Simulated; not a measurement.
Input:

```yaml
crystal:
  periodic: [false, false, false]
  atoms:
    - { symbol: Ga, position_ang: [-0.1825, -1.2909, -0.0952] }
    - { symbol: H, position_ang: [-1.7135, 0.0227, -0.0172] }
    - { symbol: Cl, position_ang: [-0.0559, -2.191, -1.96] }
    - { symbol: Cl, position_ang: [0.2228, -2.1021, 1.7777] }
    - { symbol: H, position_ang: [-1.0935, 0.7805, -0.0841] }
    - { symbol: O, position_ang: [0.1854, 0.8728, -0.1033] }
    - { symbol: O, position_ang: [1.1764, 1.8706, -0.2146] }
    - { symbol: H, position_ang: [1.4609, 2.0373, 0.6967] }
basis:
  gaussian: { orbitals: def2-SVP }
hamiltonian:
  xc: cam_b3lyp
relax:
  f_tol: 0.15
  max_steps: 25
  restrain:
    - { distance: [0, 5], at: 1.88, k: 30.0 }
    - { distance: [4, 1], at: 0.62, k: 30.0 }
    - { distance: [0, 1], at: 2.83, k: 30.0 }
    - { distance: [4, 5], at: 2.27, k: 30.0 }
```

Launched with:

```bash
$ dft run input.yaml --threads 4 --pin off --max-ram 5120MiB --backend cpu --events-out ev --progress --plain --runs-dir out
```

Hardware: 4 threads of Arm Neoverse N1, with other jobs on the host.

Question: Roughly how long does this run take, and how much memory?

Answer: 61 s, with a peak of 0.34 GiB, for 15 ionic steps.
